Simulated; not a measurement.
```yaml
crystal:
  periodic: [false, false, false]
  atoms:
    - {symbol: C, position_ang: [-1.824700, 0.748698, 0.753645]}
    - {symbol: C, position_ang: [-0.508755, 0.547309, 0.083525]}
    - {symbol: C, position_ang: [0.205129, -0.574879, 0.109752]}
    - {symbol: Ge, position_ang: [1.907381, -0.763236, -0.785816]}
    - {symbol: H, position_ang: [-2.595620, 1.017375, 0.024302]}
    - {symbol: H, position_ang: [-1.773685, 1.573923, 1.471167]}
    - {symbol: H, position_ang: [-2.147354, -0.149723, 1.282512]}
    - {symbol: H, position_ang: [-0.124477, 1.407272, -0.465541]}
    - {symbol: H, position_ang: [-0.187656, -1.428163, 0.661214]}
    - {symbol: H, position_ang: [3.024376, -1.102310, 0.218939]}
    - {symbol: H, position_ang: [2.243495, 0.562967, -1.489748]}
    - {symbol: H, position_ang: [1.858967, -1.894532, -1.829851]}
basis:
  gaussian: {orbitals: def2-SVPD, fitting: {mean_field: cc-pVTZ-jkfit}}
magnetization: {spin_polarized: true, initial_magnetization: 6}
hamiltonian: {xc: {name: wB97X-V}, pseudopotentials: {relativity: none}}
output: {forces: true}
```

```sh
$ dft run in.yaml --threads 4 --pin off --events-out ev --progress --plain --max-ram 10444MiB
```

Shortened log:

```
Functional definition: wB97X-V
684 factors; integrals over basis functions are off by at most 1.4e-1 eV
684 factors; integrals over basis functions are off by at most 3.1e-5 eV
mean field evaluation 1: about -59716.8204 eV, gradient 2.7e1 eV
mean field evaluation 2: about -59717.5486 eV, gradient 2.8e1 eV
mean field evaluation 4: about -59722.1321 eV, gradient 2.0e0 eV
mean field evaluation 8: about -59722.4153 eV, gradient 6.5e-1 eV
mean field evaluation 16: about -59722.6656 eV, gradient 7.5e-2 eV
mean field evaluation 32: about -59722.6663 eV, gradient 2.6e-4 eV
mean field -59722.66630574 eV, -2194.7675052588 hartree, gradient 1.6e-6 eV, S^2 12.010818; 6 other end points of the search recorded, 0 dependent functions left out
reference -59722.66630790 eV, -2194.7675053382 hartree; 32, 26 occupied and 130, 136 virtual orbitals, 684 factors
Total energy: -59722.66630790 eV, -2194.7675053382 hartree
Atom 0 at    -1.824700     0.748698     0.753645 Å, force     0.047052    -0.413533     0.132281 eV/Å
Atom 1 at    -0.508755     0.547309     0.083525 Å, force    -3.764704     8.246261    -1.034654 eV/Å
Atom 2 at     0.205129    -0.574879     0.109752 Å, force    -1.880054    -7.713688     4.039220 eV/Å
Atom 3 at     1.907381    -0.763236    -0.785816 Å, force     3.838873    -6.076963     0.168604 eV/Å
Atom 4 at    -2.595620     1.017375     0.024302 Å, force    -0.258807     0.082805    -0.307852 eV/Å
Atom 5 at    -1.773685     1.573923     1.471167 Å, force     0.067940     0.304128     0.267561 eV/Å
Atom 6 at    -2.147354    -0.149723     1.282512 Å, force    -0.127153    -0.177301     0.140498 eV/Å
Atom 7 at    -0.124477     1.407272    -0.465541 Å, force     0.064362     0.454196    -0.211224 eV/Å
Atom 8 at    -0.187656    -1.428163     0.661214 Å, force     0.567501    -1.181089     0.132451 eV/Å
Atom 9 at     3.024376    -1.102310     0.218939 Å, force     0.010242     0.320358     0.924733 eV/Å
Atom 10 at     2.243495     0.562967    -1.489748 Å, force     2.239686     6.384670    -3.744972 eV/Å
Atom 11 at     1.858967    -1.894532    -1.829851 Å, force    -0.804935    -0.229843    -0.506647 eV/Å
Dipole moment:    -1.011781     0.283908     0.465690 e Å
```

Question: What is wrong with this run?

Answer: The spin is set far too high for this molecule. The run converged. The result belongs to that input, not to the molecule as meant.
